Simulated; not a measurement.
Calculated with a radial shooting solver on a logarithmic mesh with Libxc functionals: scalar-relativistic Kohn-Sham, exchange-only LDA, spin-polarised, spherical densities, finite nucleus; open shells are filled with parallel spins first (spin-orbit coupling, left out, can overturn this in heavy ions); Fermi nuclear charge, rms radius of each element as measured or else 0.836 A^(1/3) + 0.57 fm. Response by self-consistent Sternheimer equations with the Hartree and adiabatic exchange-only LDA kernel, the relativistic mass of each level held fixed and spin-orbit coupling left out. For heavy and open-shell atoms this level of theory can miss by tens of per cent. Rank Pa+, Rf2+, Co, Cm3+, Pm3+, Tc, Sg, Fr (NIST ground configurations) by static dipole polarisability, largest first.

Answer. Fr 352.1, Tc 96.02, Pa+ 86.75, Sg 67.46, Co 54.37, Rf2+ 28.02, Cm3+ 8.649, Pm3+ 6.800 bohr^3.

Time and hardware: 8 timed runs behind this needed 0.75 to 2.3 s of wall time each (median 1.9 s), on one thread (processor not recorded).
